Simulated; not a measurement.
The same path of Cl2GaH + H2 (6 atoms, charge 0, multiplicity 1) was run twice with different band settings. Lost on the way: H5–H6. Made: Ga1–H5, Cl2–H6.

All numbers below come from an electronic-structure code, RKS BLYP-D4/def2-SVP.

Relaxed end points:

```xyz
6
Properties=species:S:1:pos:R:3
Ga -0.009 0.286 0.137
Cl -0.092 0.869 2.229
H 1.334 -0.044 -0.583
Cl -1.910 0.309 -0.912
H -0.227 -2.487 0.634
H -0.119 -2.188 1.333
```

```xyz
6
Properties=species:S:1:pos:R:3
Ga 0.290 -0.885 -0.237
Cl -0.053 -0.120 2.443
H 1.359 0.182 -0.660
Cl -1.827 -0.123 -0.410
H 0.366 -2.440 -0.044
H -1.157 0.132 1.746
```

Common settings: spring 5.0 eV/Å²; optimiser quadratic models (default); start path through a guess of the saddle point; force threshold 0.05 eV/Å; iteration limit 60; end points relaxed.

| run | movable images | climbing image |
| --- | --- | --- |
| 1 | 5 | yes |
| 2 | 3 | no |

Question: What does each run give, and how far can it be trusted?

Answer: Run 1: converged after 12 iterations, highest image 1.215 eV above the first end. A vibrational analysis at the climbing image gives one clearly imaginary mode, 830i cm⁻¹: a first-order saddle point.
Run 2: converged after 15 iterations, highest image 0.874 eV above the first end. No image climbed, so the highest image needn't sit at the top of the path. So few images can step over the top or miss a turn of the path.
The orbitals stay closed-shell, which can raise the energy where a bond breaks towards radicals; this wasn't checked here.

Wall-clock times: BLYP-D4/def2-SVP relaxation (2 runs, 6 atoms), 8.6 to 29 s each; BLYP-D4/def2-SVP vibrational analysis, 22 s; BLYP-D4/def2-SVP path search (2 runs, 6 atoms), 45 to 59 s each. They ran on 2 threads of Arm Neoverse V2. Launch command: `dft run input.yaml --threads 2 --pin off --max-ram 3072MiB --backend cpu --events-out ev --progress --plain --runs-dir out`. This isn't a like-for-like benchmark. The hosts were shared with other jobs. The program was a development build.
